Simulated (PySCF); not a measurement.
These compounds are isomers of formula C$_{6}$H$_{8}$N$_{2}$.

A. SMILES C=C/N=C/C#CCN
B. `N(N=C(C=C)C=C)=C`
C. `InChI=1S/C6H8N2/c7-4-6-2-1-3-8-5-6/h1-3,5H,4,7H2`
D. `Cc1ccc(C)nn1`

Spectrum 1. ¹H NMR (400 MHz, computed): δ 7.32 (s, 2H), 2.91 (s, 6H). ¹³C{¹H} NMR (computed): δ 161.0 (C), 129.9 (CH), 24.9 (CH3).

Spectrum 2. ¹H NMR (400 MHz, computed): δ 6.70 (m, 1H), 6.46 (m, 1H), 6.36 (m, 1H), 6.28 (m, 1H), 6.14 (m, 1H), 5.79 (m, 1H), 5.78 (m, 1H), 5.68 (m, 1H). ¹³C{¹H} NMR (computed): δ 134.6 (CH), 133.7 (CH), 126.5 (CH2), 126.4 (C), 123.0 (CH2), 112.5 (CH2).

Spectrum 3. ¹H NMR (400 MHz, computed): δ 7.53 (s, 1H), 7.13 (m, 1H), 6.08 (m, 1H), 5.51 (m, 1H), 3.81 (s, 2H), 1.00 (br s, 2H). ¹³C{¹H} NMR (computed): δ 154.1 (CH), 146.4 (CH), 128.2 (CH2), 110.2 (C), 90.6 (C), 36.7 (CH2).

Spectrum 4. ¹H NMR (400 MHz, computed): δ 8.90 (dd, J = 5.5, 1.5 Hz, 1H), 8.85 (d, J = 2.1 Hz, 1H), 7.71 (dt, J = 8.5, 1.8 Hz, 1H), 7.42 (dd, J = 8.5, 5.5 Hz, 1H), 3.86 (s, 2H), 0.69 (br s, 2H). ¹³C{¹H} NMR (computed): δ 154.6 (CH), 154.1 (CH), 147.2 (C), 140.2 (CH), 128.9 (CH), 51.5 (CH2).

PySCF 2.14 calculation with GFN2-xTB geometry, J couplings at B3LYP/pcJ-1 (spin–dipole term left out of most H,H and C,H couplings) and shielding tensors at PBE0/pcSseg-1 (GIAO); one computed conformer, one averaged value for each set of equivalent atoms, relativity neglected, gas phase.

Shifts are taken against calculated references (same method and geometry level): ¹H, ¹³C vs TMS. Multiplet labels drop J under 1 Hz and among equivalent protons, and merge close values. Unscaled 3J(H,H) run several per cent high. Where no couplings were computed, multiplicities follow the n + 1 count of equivalent neighbours, and m marks all less simple cases (inequivalent or close neighbours, rings, F or P nearby). Shifts are as computed. Against solution values, carbons near 30 ppm lie about +3 ppm off and those near 130 ppm about +5 ppm. Of 1211 compounds with measured shifts, 218 miss one by over three times the rms of a fit or turn the order of signals round; such compounds aren't used in these exercises. OH and NH positions are gas-phase values without hydrogen bonding to other molecules.

Question: Which spectrum belongs to which compound?

Answer: 1–D, 2–B, 3–A, 4–C.

- Spectrum 1 (D): 3 ¹³C signals; δC 129.9 is an aromatic CH; δC 24.9 is a methyl carbon on an aromatic ring.
- Spectrum 2 (B): 6 ¹³C signals; δC 134.6 is an alkene CH; δC 133.7 is an alkene CH.
- Spectrum 3 (A): 6 ¹³C signals; δC 154.1 is an alkene CH; δC 128.2 is a terminal =CH2 carbon.
- Spectrum 4 (C): 6 ¹³C signals; δC 154.6 is an aromatic CH next to a ring nitrogen; δC 154.1 is an aromatic CH next to a ring nitrogen.

Wall time of the runs with 16 atoms in the input: PBE0/pcSseg-1 NMR shielding (4 runs), 22 to 33 s each; B3LYP/pcJ-1 indirect spin-spin coupling, 70 s. They ran on one thread of Arm Neoverse V1 (where recorded). This isn't a like-for-like benchmark. Some hosts were shared, so the times are rough.
